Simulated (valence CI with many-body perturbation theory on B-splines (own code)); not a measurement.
# Md68+ in brief

Level of theory: configuration interaction combined with many-body perturbation theory (CI+MBPT): five valence electrons over a frozen Dirac-Fock core [Ar] 3d10, a basis of 9 s, 9 p, 8 d, 6 f, 3 g, 1 h functions for each j, with the one-electron correlation potential Σ1 (screened to all orders), the two-electron term Σ2, the three-electron term Σ3, Breit, model QED; selected single and double excitations, second order for the rest (own B-spline code, finite nucleus).

The last digits are not significant, and no measured levels were compared; by estimate large intervals hold to a few tenths of a per cent, small ones and those within an open d or f shell to about a per cent. Among the levels kept, up to 540 cm⁻¹ of a level comes from second order outside the variational space, and about a tenth of that is noise between levels of different J, which matters for small intervals.

Levels are named by their leading jj configuration (3d3/2^4 stands for four electrons in 3d with j = 3/2), which in mixed levels can hold well under half, so a name can repeat and another be missing.

Rates and lifetimes use the calculated energies. Strong lines usually hold to 10 to 20 %, long lifetimes can be off by a factor of two.

Problem. What is the ground level?

Solution. (4s^2 4p1/2^2 4p3/2) J=3/2, composition 49 % 4s²4p³ ²P° + 27 % 4s²4p³ ²D° + 23 % 4s²4p³ ⁴S°, g = 1.332.

Problem. Among levels below 86.243 Ry, which E1 lines absorb most strongly from the ground level?

Solution. to (4s^2 4p1/2 4p3/2 4d3/2) J=5/2 at 1.560 nm, f = 0.866; to (4s^2 4p1/2 4p3/2 4d3/2) J=3/2 at 1.553 nm, f = 0.835; to (4s 4p1/2^2 4p3/2^2) J=3/2 at 1.736 nm, f = 0.351.

Problem. Where does the other parity begin?

Solution. At (4s^2 4p1/2^2 4d3/2) J=3/2, 18.724 Ry.

Problem. Name the longest-lived excited levels whose lifetime is computed, and their main decay.

Solution. (4s^2 4p1/2 4p3/2 4d5/2) J=9/2 at 64.209 Ry lives 4.89 ns, mostly by E2 to (4s^2 4p1/2^2 4d5/2) J=5/2; (4s^2 4p1/2 4p3/2^2) J=5/2 at 38.072 Ry lives 2.46 ns, mostly by E2 to (4s^2 4p1/2^2 4p3/2) J=3/2; (4s^2 4p1/2 4p3/2^2) J=1/2 at 38.875 Ry lives 1.29 ns, mostly by M1 to (4s^2 4p1/2^2 4p3/2) J=3/2.

Problem. What are the static dipole polarisabilities of the lowest levels?

Solution. (4s^2 4p1/2^2 4p3/2) J=3/2 0.00578 (tensor 0.00025) bohr³, of which the core gives 0.000443.

Time and hardware: the run behind this needed 3.8 min of wall time on one thread of Intel Xeon Platinum 8488C (Sapphire Rapids). The host was shared, so the time is rough.
